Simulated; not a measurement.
These are the eigenvalues of the occupied orbitals of an atom or ion with whole-number occupations (eV). Method: Dirac Kohn-Sham, LDA (Slater exchange, Perdew-Wang correlation), spin-unpolarised, spherical densities, point nucleus; computed with a radial shooting solver on a logarithmic mesh with Libxc functionals.

orbital  eigenvalue
1s1/2     -161696.8
2s1/2     -31858.89
2p1/2     -30820.31
2p3/2     -23234.92
3s1/2     -8365.953
3p1/2     -7899.872
3p3/2     -6092.400
3d3/2     -5405.731
3d5/2     -5074.031
4s1/2     -2291.833
4p1/2     -2075.417
4p3/2     -1573.851
4d3/2     -1246.996
4d5/2     -1161.163
4f5/2     -730.2687
4f7/2     -705.7498
5s1/2     -549.2140
5p1/2     -457.5682
5p3/2     -321.1451
5d3/2     -190.8744
5d5/2     -171.0887
6s1/2      -83.1044
6p1/2      -54.2427
6p3/2      -31.5209
5f5/2      -24.0740
5f7/2      -20.7396
7s1/2       -6.3354
6d3/2       -3.4054

Which element is it, and in what charge state? The configuration may be excited. Open shells, if any, fill j = l - 1/2 first.

Answer. Z = 105, dubnium, charge 0: Db in [Rn] 5f14 6d3 7s2. The list shows which subshells hold electrons but not how many an open one holds; the 1s level, -5942.2 hartree, gives Z - s = 109.0 by -(Z - s)^2/2, which with screening and relativity narrows Z to a few neighbours, and the depths of the outer levels then fix element, charge and occupations together.

Time and hardware: the run behind this took 0.32 s of wall time on one thread (processor not recorded).
